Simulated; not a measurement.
Results of a calculation; reference values are marked as such.
Trend from Rf to Hs: ionisation energy by Delta-SCF between NIST ground configurations, and size. Level of theory: scalar-relativistic Kohn-Sham, r2SCAN, spin-polarised, spherical densities, finite nucleus; open shells are filled with parallel spins first (spin-orbit coupling, left out, can overturn this in heavy ions); meta-GGA in the generalised Kohn-Sham scheme; Fermi nuclear charge, rms radius of each element as measured or else 0.836 A^(1/3) + 0.57 fm (a radial shooting solver on a logarithmic mesh with Libxc functionals).

species      configuration  configuration of the ion  IE (eV)  NIST (eV)       kind  outermost  <r> outermost (bohr)  r at 0.001 e/bohr^3 (bohr)
Rf       [Rn] 5f14 6d2 7s2         [Rn] 5f14 6d1 7s2    5.970       6.02     theory         7s                  3.41                        4.98
Db       [Rn] 5f14 6d3 7s2         [Rn] 5f14 6d2 7s2    7.342        6.8     theory         7s                  3.29                        4.89
Sg       [Rn] 5f14 6d4 7s2         [Rn] 5f14 6d3 7s2    8.654        7.8  semi-emp.         7s                  3.20                        4.78
Bh       [Rn] 5f14 6d5 7s2         [Rn] 5f14 6d4 7s2    9.915        7.7  semi-emp.         7s                  3.11                        4.69
Hs       [Rn] 5f14 6d6 7s2         [Rn] 5f14 6d5 7s2    7.530        7.6  semi-emp.         7s                  2.92                        4.61

Reference values: NIST Atomic Spectra Database (exp. = measured, semi-emp. = semi-empirical, theory = theoretical value adopted there). Open shells are spherical and high-spin; term and fine-structure splittings are not resolved. Spin-orbit splitting is averaged out at the scalar-relativistic level.

Cost: 10 timed runs behind this took 0.43 to 0.45 s of wall time each (median 0.44 s), on one thread (processor not recorded).
